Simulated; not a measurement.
Calculated with a radial shooting solver on a logarithmic mesh with Libxc functionals: scalar-relativistic Kohn-Sham, exchange-only LDA, spin-polarised, spherical densities, finite nucleus; open shells are filled with parallel spins first (spin-orbit coupling, left out, can overturn this in heavy ions); Fermi nuclear charge, rms radius of each element as measured or else 0.836 A^(1/3) + 0.57 fm. Response by self-consistent Sternheimer equations with the Hartree and adiabatic exchange-only LDA kernel, the relativistic mass of each level held fixed and spin-orbit coupling left out. For heavy and open-shell atoms this level of theory can miss by tens of per cent. Rank Cl3+, Pm, Nd3+, Md2+, Ru, Li, Sb+ (NIST ground configurations) by static dipole polarisability, largest first.

Answer. Pm 202.9, Li 152.4, Ru 61.60, Sb+ 26.05, Md2+ 9.582, Nd3+ 7.140, Cl3+ 4.368 bohr^3.

Run times: 7 timed runs behind this needed 0.21 to 6.6 s of wall time each (median 2.5 s), on one thread (processor not recorded).
